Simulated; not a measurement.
Values are calculated unless marked as measured or tabulated.
Valence configurations of Rf I (all share [Rn]). Level of theory: Dirac Kohn-Sham, PBE, spin-unpolarised, spherical densities, finite nucleus; open shells fill j = l - 1/2 first; Fermi nuclear charge, rms radius 5.95 fm (estimated from 0.836 A^(1/3) + 0.57 fm) (a radial shooting solver on a logarithmic mesh with Libxc functionals). Energies are relative to 5f14 6d2 7s2; eigenvalues in eV.

valence	E (eV)	e(5f5/2)	e(5f7/2)	e(6d3/2)	e(7p1/2)	e(7s1/2)
5f14 6d2 7s2	0.000	-18.227	-15.247	-2.408	-	-5.626
5f14 6d1 7s2 7p1	0.912	-20.654	-17.670	-3.948	-2.628	-6.735
5f14 6d2.5 7s1.5	1.632	-17.748	-14.770	-2.179	-	-5.486
5f14 7s2 7p2	2.680	-23.327	-20.335	-	-3.380	-7.856
5f14 6d2 7s1 7p1	3.831	-19.409	-16.429	-3.303	-2.433	-6.345
5f13.5 6d2.5 7s2	6.896	-20.649	-17.612	-2.864	-	-5.811
5f14 6d3 7p1	6.974	-18.405	-15.427	-2.812	-2.304	-
5f13.5 6d2.5 7s1 7p1	10.864	-21.827	-18.789	-3.780	-2.488	-6.537
5f13 6d3 7s2	14.750	-23.074	-19.979	-3.311	-	-5.972
5f13 6d2 7s2 7p1	16.547	-25.694	-22.594	-5.038	-2.771	-7.161

NIST lists [Rn] 5f14 6d2 7s2 as the ground configuration; this level of theory agrees among the configurations tried. The energies are those of spherical spin-averaged densities, not of single terms.

Cost: 10 timed runs behind this took 0.17 to 0.19 s of wall time each (median 0.18 s), on one thread (processor not recorded).
